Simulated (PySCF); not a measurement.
**The 5-electron isoelectronic series, spin-free X2C**

All values are computed (PySCF 2.14, energy differences of UHF-based or UKS calculations, no spin-orbit coupling). Each ion has its own even-tempered basis scaled to its charge (18s13p5d5f4g for the first); frozen: nothing. Ionisation energies in eV, correlation energies of the ion in mhartree.

| ion | configuration | UHF | LDA | PBE | PBE0 | r2SCAN | MP2 (all electrons) | E_corr MP2 | NIST (with spin-orbit, Breit and QED) |
| --- | --- | --- | --- | --- | --- | --- | --- | --- | --- |
| Re⁷⁰⁺ | [He] 2s2 2p1 (2P) | 18353.3 | 18342.1 | 18355.1 | 18354.9 | 18358.9 | 18353.1 | -251.2 | 19420 ± 60 (t) |
| Os⁷¹⁺ | [He] 2s2 2p1 (2P) | 18890.7 | 18879.3 | 18892.6 | 18892.4 | 18896.5 | 18890.6 | -251.2 | 20030 ± 60 (t) |
| Ir⁷²⁺ | [He] 2s2 2p1 (2P) | 19437.0 | 19425.4 | 19439.0 | 19438.7 | 19442.9 | 19436.9 | -251.2 | 20650 ± 70 (t) |
| Pt⁷³⁺ | [He] 2s2 2p1 (2P) | 19992.2 | 19980.4 | 19994.2 | 19993.9 | 19998.2 | 19992.2 | -251.4 | 21280 ± 90 (t) |
| Hg⁷⁵⁺ | [He] 2s2 2p1 (2P) | 21129.6 | 21117.4 | 21131.7 | 21131.4 | 21135.8 | 21129.6 | -251.8 | 22580 ± 100 (t) |
| Tl⁷⁶⁺ | [He] 2s2 2p1 (2P) | 21711.9 | 21699.5 | 21714.0 | 21713.7 | 21718.3 | 21712.0 | -252.2 | 23250 ± 110 (t) |
| Pb⁷⁷⁺ | [He] 2s2 2p1 (2P) | 22303.4 | 22290.8 | 22305.6 | 22305.3 | 22309.9 | 22303.5 | -252.5 | 23940 ± 120 (t) |
| Bi⁷⁸⁺ | [He] 2s2 2p1 (2P) | 22904.2 | 22891.4 | 22906.5 | 22906.1 | 22910.8 | 22904.3 | -253.0 | 24640 ± 120 (t) |
| Po⁷⁹⁺ | [He] 2s2 2p1 (2P) | 23514.4 | 23501.3 | 23516.6 | 23516.3 | 23521.1 | 23514.5 | -253.5 | 25360 ± 140 (t) |

Question: Interpolate the row of Au⁷⁴⁺.

Answer: configuration [He] 2s2 2p1 (2P); UHF 20556.4; LDA 20544.4; PBE 20558.4; PBE0 20558.1; r2SCAN 20562.5; MP2 (all electrons) 20556.4; E_corr MP2 -251.6; NIST (with spin-orbit, Breit and QED) 21920 ± 90 (t).

Each ion has its own basis, so a series isn't perfectly smooth.

NIST values marked (s) are semi-empirical, (t) theoretical. Open shells are high-spin determinants of the terms that Hund's rules give.

MP2 underrates the 2s², 2p² near-degeneracy of four-electron ions.

Spin-orbit coupling of the open shells is absent from the calculated values and included in NIST's; it grows fast with Z.

At high Z the X2C-1e correlation energies are inflated by the missing two-electron picture change in the 1s pairs.
